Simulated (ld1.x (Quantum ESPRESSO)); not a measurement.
**Po, TM: configuration errors across variants**

Po, norm-conserving Troullier–Martins (Kleinman–Bylander form), made with ld1.x (Quantum ESPRESSO) 7.5 (PBE, scalar-relativistic). Core [Xe] 4f14 5d10, reference 6s2 6p1 (charge +3). Waves: 6s (bound): rc 1.80 bohr; 6p (bound): rc 1.85 bohr; 6d channel at 0.3 Ry: rc 1.95 bohr. Local part: the d channel. Core correction: a·sin(br)/r model core inside 1.50 bohr.

All-electron excitation energies from the reference (eV): (1) 6s2 6p4 -51.713; (2) 6s2 6p3 -42.503; (3) 6s2 6p2 -25.508; (4) 6s2 6p0 34.598; (5) 6s1 6p4 -30.348; (6) 6s2 6p4.3 -53.097; (7) 6s1 6p5 -40.257.

Tests that are not counted but printed errors over 1 eV. “all radii but the core radius scaled by about 1.16 (s 2.08, p 2.14, d 2.26 bohr)”: 6s2 6p4.3 (solver errors, printed error -165 eV); 6s2 6p4 (solver errors, printed error -96.3 eV); 2 more. “all radii but the core radius scaled by about 1.23 (s 2.22, p 2.28, d 2.40 bohr)”: 6s2 6p4.3 (solver errors, printed error -183 eV); 6s2 6p3 (solver errors, printed error -106 eV); 5 more.

1 further variants failed, have other tests or too few solved ones, and are left out.

A true bound ghost makes a file unfit for plane-wave use even where its test errors are small: the radial tests pick states by their node count and pass the ghost by. Where a test does run into it, the solver fails or the error is huge.

Errors AE − PS in meV (a dash: test not solved or not reliable):

| change | (1) | (2) | (3) | (4) | (5) | (6) | (7) | bound ghosts |
| --- | --- | --- | --- | --- | --- | --- | --- | --- |
| base | -125 | -76 | -21 | -72 | -26 | -134 | -57 | s, p |
| all radii but the core radius scaled by about 0.81 (s 1.46, p 1.50, d 1.60 bohr) | -132 | -89 | -28 | -97 | -51 | -139 | -79 | p, s |
| all radii but the core radius scaled by about 0.92 (s 1.66, p 1.70, d 1.80 bohr) | -118 | -74 | -21 | -77 | -25 | -125 | -52 | s, p |
| all radii but the core radius scaled by about 1.05 (s 1.88, p 1.94, d 2.04 bohr) | -155 | -91 | -24 | -73 | -37 | -168 | -80 | s, p |
| all radii but the core radius scaled by about 1.16 (s 2.08, p 2.14, d 2.26 bohr) | – | – | -0.4 | -84 | +28 | – | – | s |
| all radii but the core radius scaled by about 1.23 (s 2.22, p 2.28, d 2.40 bohr) | – | – | – | – | – | – | – | s |
| all radii but the core radius scaled by about 1.33 (s 2.38, p 2.46, d 2.58 bohr) | -76 | -46 | -11 | -60 | -35 | -81 | -54 | none |

Problem. Give the same row for: all radii but the core radius scaled by about 1.39 (s 2.50, p 2.56, d 2.70 bohr).

Solution. -40, -26, -5.0, -52, -31, -42, -40; bound ghosts: none.

Run times: 8 timed runs behind this took 1.6 to 2.9 s of wall time each (median 1.6 s), on one thread (processor not recorded).
